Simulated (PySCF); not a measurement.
Field gradients from PBE0/pcSseg-1 densities (PySCF, non-relativistic) at GFN2-xTB geometries, isolated species, one conformer each; χzz is the principal value of largest magnitude, with Q(14N) = 0.02044 b, Q(17O) = −0.0256 b, Q(35Cl) = −0.0817 b. GFN2-xTB bond lengths can be off by several hundredths of an ångström, more for odd bonds, and the gradients follow them. The small basis limits the accuracy of the gradients.

Task: Rank these 14N sites by the size of the quadrupole coupling, smallest first.
A. The tertiary amine nitrogen of `CCCN(C)C`
B. The silicon-bound nitrogen of `CC(=O)[C@H]1CCN([SiH3])C1`
C. N8 (silicon-bound nitrogen) in `[CH3:1][NH:2][Si@@H:3]([CH2:4][SiH2:5][F:6])[SiH2:7][NH2:8]`
D. N7 (pyrrole-type nitrogen) in `[CH3:1][C:2](=[O:3])[c:4]1[cH:5][n:6][n:7]([CH3:8])[c:9]1[CH3:10]`
E. N8 (pyridine-type nitrogen) in `[CH3:1][CH2:2][c:3]1[cH:4][c:5]([CH:6]=[O:7])[n:8][n:9]1[CH3:10]`
F. The silicon-bound nitrogen of `CSC1=C[Si@@H](N)[Si@@H]1C`

Result: D (3.261 MHz), F (4.324 MHz), C (4.645 MHz), E (5.005 MHz), B (5.326 MHz), A (6.128 MHz).

Task: Rank these 17O sites by the size of the quadrupole coupling, smallest first.
A. The ketone oxygen of `CC(=O)[C@@H]1C[C@@]1([SiH3])CN`
B. The ketone oxygen of `CC(=O)c1cnn(C)c1C`
C. The furan-type oxygen of `CCc1nnc(C2CC2)o1`
D. The amide oxygen of `O=C1NCC[C@@H]1CF`
E. The ketone oxygen of `O=C1CCC(N[SiH3])CC1`

Result: C (8.099 MHz), D (9.319 MHz), A (10.22 MHz), B (11.62 MHz), E (12.28 MHz).

Task: These 35Cl couplings (χzz in MHz, η) are listed in rising order: (-81.80, 0.10); (-77.47, 0.04); (-68.79, 0.06). Assign them to: the alkyl chlorine of `N#C[SiH2][SiH2]CCl`; the chlorine bonded to S of `CC(C)(C)CS(=O)(=O)Cl`; the vinyl chlorine of `N#C[C@@]1(F)C(F)=C1Cl`.

Result: -81.80 MHz, η 0.10: the vinyl chlorine of `N#C[C@@]1(F)C(F)=C1Cl`; -77.47 MHz, η 0.04: the alkyl chlorine of `N#C[SiH2][SiH2]CCl`; -68.79 MHz, η 0.06: the chlorine bonded to S of `CC(C)(C)CS(=O)(=O)Cl`.

All sites together:

```
nucleus                                                                                             site  Vzz (au)     η  χzz (MHz)
    14N                                          the silicon-bound nitrogen of CC(=O)[C@H]1CCN([SiH3])C1    -1.109  0.36     -5.326
    14N  N8 (pyridine-type nitrogen) in [CH3:1][CH2:2][c:3]1[cH:4][c:5]([CH:6]=[O:7])[n:8][n:9]1[CH3:10]    -1.042  0.47     -5.005
    14N       N8 (silicon-bound nitrogen) in [CH3:1][NH:2][Si@@H:3]([CH2:4][SiH2:5][F:6])[SiH2:7][NH2:8]    -0.967  0.29     -4.645
    14N                                                          the tertiary amine nitrogen of CCCN(C)C    -1.276  0.01     -6.128
    14N  N7 (pyrrole-type nitrogen) in [CH3:1][C:2](=[O:3])[c:4]1[cH:5][n:6][n:7]([CH3:8])[c:9]1[CH3:10]    -0.679  0.40     -3.261
    14N                                          the silicon-bound nitrogen of CSC1=C[Si@@H](N)[Si@@H]1C    -0.900  0.32     -4.324
    17O                                                        the furan-type oxygen of CCc1nnc(C2CC2)o1     1.346  0.11     -8.099
    17O                                                         the ketone oxygen of O=C1CCC(N[SiH3])CC1    -2.042  0.50      12.28
    17O                                              the ketone oxygen of CC(=O)[C@@H]1C[C@@]1([SiH3])CN    -1.698  0.29      10.22
    17O                                                             the amide oxygen of O=C1NCC[C@@H]1CF    -1.549  0.04      9.319
    17O                                                           the ketone oxygen of CC(=O)c1cnn(C)c1C    -1.932  0.32      11.62
   35Cl                                                         the alkyl chlorine of N#C[SiH2][SiH2]CCl     4.036  0.04     -77.47
   35Cl                                                 the chlorine bonded to S of CC(C)(C)CS(=O)(=O)Cl     3.583  0.06     -68.79
   35Cl                                                      the vinyl chlorine of N#C[C@@]1(F)C(F)=C1Cl     4.261  0.10     -81.80
```

Cost: 13 timed runs behind this (PBE0/pcSseg-1 NMR shielding; inputs of 8 to 22 atoms) took 13 s to 3 min of wall time each (median 58 s), on one thread of various AMD EPYC, Arm Neoverse and Intel Xeon processors (where recorded). Some hosts were shared, so the times are rough.
